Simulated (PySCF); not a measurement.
One molecule, one basis, several functionals.

C3H11FSi2.
SMILES with atom numbers: `[F:1][CH2:2][SiH2:3][CH2:4][CH2:5][SiH3:6]` (hydrogens: H7, H8 on C2; H9, H10 on Si3; H11, H12 on C4; H13, H14 on C5; H15, H16, H17 on Si6)

Torsions of this conformer, `[F:1][CH2:2][SiH2:3][CH2:4][CH2:5][SiH3:6]`: F1–C2–Si3–C4 -55°, C2–Si3–C4–C5 176°, Si3–C4–C5–Si6 -179°.

PySCF, pcSseg-1 basis, density fitting, gas phase, PBE0-D3(BJ)/def2-SVP geometry. One functional is left out:

| functional | exact exchange (%) | HOMO energy (eV) | LUMO energy (eV) | dipole moment (D) |
| --- | --- | --- | --- | --- |
| B97-D | 0 | -6.67 | -0.08 | 1.574 |
| BLYP | 0 | -6.54 | -0.13 | 1.539 |
| BP86 | 0 | -6.78 | -0.30 | 1.558 |
| LDA | 0 | -6.79 | -0.53 | 1.603 |
| OPBE | 0 | -6.65 | 0.04 | 1.510 |
| PBE | 0 | -6.67 | -0.26 | 1.531 |
| B3LYP | 20 | -7.75 | 0.35 | 1.666 |
| PBE0 | 25 | -7.96 | 0.56 | 1.679 |
| mPW1PW91 | 25 | -7.99 | 0.60 | 1.693 |
| BHandHLYP | 50 | -9.13 | 1.39 | 1.815 |

Predict the row of B97-2 (21 % exact exchange) by straight lines through the other rows, and check it.

```tsv
property	line	computed	computed − line	B3LYP (20 %), for comparison
HOMO energy (eV)	-7.74	-7.72	+0.02	-7.75
LUMO energy (eV)	0.45	0.60	+0.15	0.35
dipole moment (D)	1.664	1.675	+0.011	1.666
```

Cost: 10 timed runs behind this (inputs of 17 atoms) took 20 to 42 s of wall time each (median 27 s), on one thread (processor not recorded). For example: PBE0/pcSseg-1 NMR shielding, 20 s; LDA/pcSseg-1 NMR shielding, 22 s; BLYP/pcSseg-1 NMR shielding, 28 s; B97-D/pcSseg-1 NMR shielding, 42 s. The times give a sense of scale, and aren't a controlled comparison.
